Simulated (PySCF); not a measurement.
Atoms are numbered as in `[CH3:1][SiH2:2][SiH2:3][O:4][SiH3:5]` (H(Xn): hydrogen on atom n).

Geometry: GFN2-xTB; GIAO shifts from PySCF, gas phase, non-relativistic, averaged over equivalent atoms.

At PBE0/STO-3G (47 basis functions, 3.7 s wall time on 1 thread of an Intel Xeon Platinum 8488C, shared host):
```csv
atoms,δ (ppm)
C1,-2.1
Si3,-50.7
Si5,-67.0
Si2,-84.2
O4,-179.3
H(Si3),2.52
H(Si5),2.27
H(Si2),1.68
H(C1),-0.18
```

Referencing at the same level of theory: 13C (σref 236.17) and 29Si (σref 508.68) and 1H (σref 33.02) against TMS; H2O for 17O (σref 343.50).

Q: What do these become at PBE0/pcSseg-1?

A: 
```json
{"atoms": "C1", "δ at PBE0/pcSseg-1": "-11.8", "change": "-9.7"}
{"atoms": "Si3", "δ at PBE0/pcSseg-1": "-26.9", "change": "+23.8"}
{"atoms": "Si5", "δ at PBE0/pcSseg-1": "-43.7", "change": "+23.3"}
{"atoms": "Si2", "δ at PBE0/pcSseg-1": "-84.6", "change": "-0.4"}
{"atoms": "O4", "δ at PBE0/pcSseg-1": "-13.0", "change": "+166.3"}
{"atoms": "H(Si3)", "δ at PBE0/pcSseg-1": "5.62", "change": "+3.10"}
{"atoms": "H(Si5)", "δ at PBE0/pcSseg-1": "5.04", "change": "+2.77"}
{"atoms": "H(Si2)", "δ at PBE0/pcSseg-1": "4.10", "change": "+2.42"}
{"atoms": "H(C1)", "δ at PBE0/pcSseg-1": "-0.01", "change": "+0.17"}
```

Chemical shifts δ = σref − σ; 13C (186.93 ppm) and 29Si (349.16 ppm) and 1H (31.72 ppm) vs TMS; 17O (336.08 ppm) against H2O, all at this level.

The largest change is at O4 (oxygen bonded to 2 Si). Cost: 156 basis functions, 17 s wall time on 1 thread of an Intel Xeon Platinum 8488C, shared host.

Experimental scales use liquid or dissolved standards, which lie at an offset from isolated H2O (liquid H2O: subtract about 36 ppm).
